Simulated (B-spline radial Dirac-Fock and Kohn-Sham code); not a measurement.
## Form factor and incoherent scattering function of Cf⁶⁸⁺

System: Cf⁶⁸⁺, configuration 1s2 2s2 2p6 3s2 3p6 3d10 4s2.

The run's input, task.json:

```json
{"items": [{
  "Z": 98,
  "q": 68,
  "cfg": [[1, 0, 2], [2, 0, 2], [2, 1, 6], [3, 0, 2], [3, 1, 6], [3, 2, 10], [4, 0, 2]],
  "A": 251,
  "rrms": 5.8435,
  "do": ["scatter"],
  "s": [0.0, 0.08, 0.1, 0.12, 0.14, 0.17, 0.21, 0.25, 0.31, 0.37, 0.45, 0.55, 0.66, 0.8, 0.97, 1.18, 1.43, 1.73, 2.1, 2.55, 3.09, 3.74, 4.54],
  "pz": [0, 0.1, 0.14, 0.21, 0.3, 0.43, 0.62, 0.89, 1.3, 1.8, 2.6, 3.8, 5.5, 7.9, 11.0, 16.0, 23.0, 34.0, 49.0, 70.0, 100.0],
  "hv_scatter": [5000, 10000, 20000, 30000, 50000, 100000, 200000, 500000]
}]}
```

Launch: `python xray_run.py task.json out`

Calculated with a B-spline atomic structure program, using configuration-average Dirac-Fock orbitals. f₀ is the Fourier transform of the spherical electron density, S the Waller-Hartree incoherent function, and s = sin θ/λ. The electron scattering factor follows from the Mott-Bethe formula f_e = 0.023934 Å⁻¹·(Z − f₀)/s².

```
s (Å⁻¹)      f₀       S  f_e (Å)
      0  30.000   0.000        –
   0.08  29.975   0.028  254.391
    0.1  29.962   0.044  162.843
   0.12  29.945   0.063  113.113
   0.14  29.925   0.085   83.128
   0.17  29.889   0.125   56.407
   0.21  29.832   0.191   36.996
   0.25  29.762   0.269   26.131
   0.31  29.635   0.409   17.026
   0.37  29.483   0.576   11.979
   0.45  29.241   0.837    8.127
   0.55  28.878   1.216    5.469
   0.66  28.408   1.690    3.824
    0.8  27.713   2.358    2.629
   0.97  26.744   3.229    1.813
   1.18  25.401   4.342    1.248
   1.43  23.666   5.664    0.870
   1.73  21.504   7.210    0.612
    2.1  18.886   9.049    0.429
   2.55  15.960  11.162    0.302
   3.09  12.974  13.428    0.213
   3.74  10.177  15.738    0.150
   4.54   7.808  18.114    0.105
```

f₀ starts at the number of electrons, 30, and has fallen to half at s ≈ 2.72 Å⁻¹. The sum of ⟨r²⟩ over the electrons is 0.5206 bohr². For an ion f_e diverges as s goes to zero, because of the net charge.
